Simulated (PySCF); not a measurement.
Precursor series Zn N(CH3)2-H. Gas-phase values, no solvent. One relaxed conformer stands for each flexible species; it need not be the lowest.

Level of theory: PySCF 2.14.0 with B3LYP-D3(BJ)/def2-TZVP // PBE-D3(BJ)/def2-SVP. B3LYP has the VWN-RPA correlation part, as in Gaussian. 

```csv
species,charge on the central atom (Mulliken) (e),HOMO–LUMO gap (eV),coordination number,charge on the central atom (meta-Löwdin) (e)
0 of 2 N(CH3)2 replaced by H ([Zn(N(CH3)2)2]),0.17,5.00,2,1.12
1 of 2 N(CH3)2 replaced by H ([Zn(N(CH3)2)(H)]),___,___,2,0.97
2 of 2 N(CH3)2 replaced by H ([Zn(H)2]),0.14,6.88,___,0.87
```

### Question
Some entries are withheld; supply them.

### Answer

- 1 of 2 N(CH3)2 replaced by H ([Zn(N(CH3)2)(H)]), charge on the central atom (Mulliken) (e): 0.15
- 1 of 2 N(CH3)2 replaced by H ([Zn(N(CH3)2)(H)]), HOMO–LUMO gap (eV): 4.90
- 2 of 2 N(CH3)2 replaced by H ([Zn(H)2]), coordination number: 2
